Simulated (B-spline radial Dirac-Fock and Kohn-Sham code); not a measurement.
**Atomic SCF run for U⁷⁺**

ΔSCF core binding energies without Breit or QED terms, calculated with a radial finite-basis atomic code. Keys: rel is the Hamiltonian (dirac, or spin-free x2c and nr, where L3 and M5 stand for the whole 2p and 3d shells), method is hf or an exchange,correlation pair (spin-unpolarised, also for the hole states), nuc the nuclear model, radius_factor scales its radius, rmax is the box in bohr, h the logarithmic mesh step, order the B-spline order, points the quadrature points per cell, c_factor scales the speed of light, and damp, ndamp, maxit and tol steer the iteration. The run stops when the commutator error falls below 10·tol·max(1, Z/10), or the numerical noise floor, and the energy has settled to about 1e-8 Ha; the virial ratio is −V/T.

Input (task.json):

```json
{"items": [{"Z": 92, "q": 7, "cfg": [[1, 0, 2], [2, 0, 2], [2, 1, 6], [3, 0, 2], [3, 1, 6], [3, 2, 10], [4, 0, 2], [4, 1, 6], [4, 2, 10], [4, 3, 14], [5, 0, 2], [5, 1, 6], [5, 2, 10], [6, 0, 2], [6, 1, 5]], "A": 238, "rrms": 5.8571, "do": "settings", "holes": ["K", "L3", "M5"],
  "settings": [{"rel": "dirac", "method": "hf", "nuc": "fermi", "radius_factor": 1.0, "rmax": 45.0, "h": 0.3, "order": 8, "points": 10, "c_factor": 2.0, "maxit": 60, "damp": 0.5, "ndamp": 3, "tol": 1e-08}]}]}
```

Command: `python xray2_run.py task.json out`

Ground-state iterations:

```
iter   energy (Ha)        error
   1   -26123.80252093  4.09e+00
   2   -26139.98684583  5.86e-01
   3   -26143.65529839  1.64e-01
   4   -26143.89886637  5.73e-02
   5   -26143.92355762  1.63e-02
   6   -26143.92649528  3.69e-03
   7   -26143.92655552  4.88e-04
   8   -26143.92655734  3.56e-05
   9   -26143.92655734  2.81e-06
  10   -26143.92655735  1.21e-07
```

The ground state converged in 10 iterations, with total energy -26143.92656 Ha, virial ratio 1.96200 and highest orbital energy -102.91 eV. ΔSCF binding energies: K (1s) 104234.9 eV, L3 (2p3/2) 17208.2 eV, M5 (3d5/2) 3746.2 eV.
